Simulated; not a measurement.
The numbers below are computed, except where a source is named.
Cf III, 96 electrons, occupied as [Hg] 5f11 6p5 (not the ground configuration).

Code: a radial shooting solver on a logarithmic mesh with Libxc functionals. Model: scalar-relativistic Kohn-Sham, BLYP, spin-unpolarised, spherical densities, finite nucleus; Fermi nuclear charge, rms radius 5.84 fm (estimated from 0.836 A^(1/3) + 0.57 fm).

Energy parts (eV):
| part | energy |
|---|---|
| total | -895604.30 |
| kinetic | 1082607.65 |
| electron-nucleus | -2292999.36 |
| Hartree | 329235.41 |
| exchange-correlation | -14448.00 |

Orbitals (lengths in bohr, moments of r in powers of bohr; r(max) is where P^2 peaks):
orbital,occ.,eigenvalue (eV),<r^2>,<r>,<r^4>,r(max)
1s,2,-135509.6,0.0002179,0.01240,1.389e-07,0.007212
2s,2,-25982.22,0.003227,0.05199,0.00001840,0.04370
2p,6,-21082.70,0.002991,0.04935,0.00001794,0.03806
3s,2,-6699.277,0.02069,0.1343,0.0006470,0.1242
3p,6,-5358.765,0.02278,0.1400,0.0008120,0.1286
3d,10,-4304.766,0.01908,0.1278,0.0006328,0.1055
4s,2,-1776.106,0.09419,0.2890,0.01266,0.2757
4p,6,-1339.274,0.1119,0.3140,0.01817,0.2978
4d,10,-938.0432,0.1212,0.3247,0.02241,0.3003
4f,14,-527.0300,0.1159,0.3156,0.02337,0.2576
5s,2,-413.3318,0.3884,0.5895,0.2107,0.5635
5p,6,-274.2314,0.5000,0.6675,0.3560,0.6296
5d,10,-138.6565,0.6821,0.7748,0.7022,0.7041
6s,2,-69.5392,1.915,1.309,5.309,1.191
6p,5,-37.9132,3.105,1.659,14.64,1.451
5f,11,-17.0321,1.841,1.212,8.063,0.8769

The highest occupied level is 5f at -17.032 eV. The density falls to 0.001 e/bohr^3 at r = 3.64 bohr. The electron density at the nucleus is 1.15e+07 e/bohr^3 (large components only). Summed over all electrons, <r^2> = 54.29 bohr^2, which gives a Langevin (diamagnetic) susceptibility term of -43 x 10^-6 cm^3/mol.

The calculation behind this took 0.24 s on one thread (processor not recorded).
